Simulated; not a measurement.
A nudged elastic band was laid between two geometries of CH3AlCl2O + H2 (10 atoms, charge 0, multiplicity 1).

Method: RKS B3LYP-D4/def2-SVP.

```
movable images  : 5
climbing image  : yes
spring          : 5.0 eV/Å²
optimiser       : quadratic models (default)
start path      : through a guess of the saddle point
force threshold : 0.05 eV/Å
iteration limit : 60
end points      : relaxed
```

Initial state:

```xyz
10
Properties=species:S:1:pos:R:3
Al -0.104 0.908 0.955
O 0.012 -0.682 0.413
C -0.545 -1.506 -0.575
Cl -1.499 2.231 0.114
Cl 0.947 1.473 2.670
H 1.634 1.035 -0.593
H 1.645 1.782 -0.431
H -1.344 -0.998 -1.148
H 0.233 -1.831 -1.288
H -0.978 -2.412 -0.117
```

Final state:

```xyz
10
Properties=species:S:1:pos:R:3
Al 0.345 1.372 0.726
O 0.583 -0.185 -0.443
C -0.372 -1.270 -0.487
Cl -1.558 2.059 0.022
Cl 0.261 0.386 2.617
H 0.921 0.033 -1.326
H 1.618 2.203 0.316
H -1.298 -0.941 -0.979
H 0.077 -2.128 -1.005
H -0.577 -1.529 0.559
```

**Question.** Which bonds break or form, and what moves?

**Answer.** Bonds broken: H6–H7. Bonds formed: Al1–H7, O2–H6. CH3AlCl2O + H2 becomes CH5AlCl2O.

**Question.** Give the energies along the band, and the barrier.

**Answer.** The forces met the threshold. The highest image is number 3 of 0 to 6, 0.80 eV above the first end and 0.96 eV above the last; the last end lies 0.16 eV below the first. A vibrational analysis at the climbing image gives 2 clearly imaginary modes (1244i, 59i cm⁻¹): a point of higher order, so a lower path passes nearby. The orbitals stay closed-shell, which can raise the energy where a bond breaks towards radicals; this wasn't checked here.

| image | path coordinate (Å) | energy (eV) | H6–H7 (Å) | Al1–H7 (Å) | O2–H6 (Å) |
| --- | --- | --- | --- | --- | --- |
| 0 | 0.00 | 0.00 | 0.76 | 2.40 | 2.57 |
| 1 | 0.83 | 0.02 | 0.76 | 2.36 | 2.47 |
| 2 | 1.66 | 0.11 | 0.77 | 2.18 | 2.03 |
| 3 | 2.49 | 0.80 | 1.06 | 1.75 | 1.23 |
| 4 | 3.32 | 0.06 | 2.03 | 1.59 | 0.97 |
| 5 | 4.14 | -0.12 | 2.56 | 1.58 | 0.97 |
| 6 | 4.96 | -0.16 | 2.81 | 1.57 | 0.97 |

**Question.** What is the geometry of the highest image?

**Answer.** 
```xyz
10
Properties=species:S:1:pos:R:3
Al 0.100 1.284 0.798
O 0.100 -0.163 -0.285
C -0.374 -1.452 -0.628
Cl -1.522 2.607 0.566
Cl 0.843 0.949 2.742
H 0.981 0.608 -0.671
H 1.365 1.555 -0.385
H -1.075 -1.393 -1.476
H 0.473 -2.102 -0.899
H -0.892 -1.893 0.238
```

Time of the run: 120 s on 2 threads of AMD EPYC 9R14 (Zen 4), with other jobs on the host, peak memory 0.27 GiB.
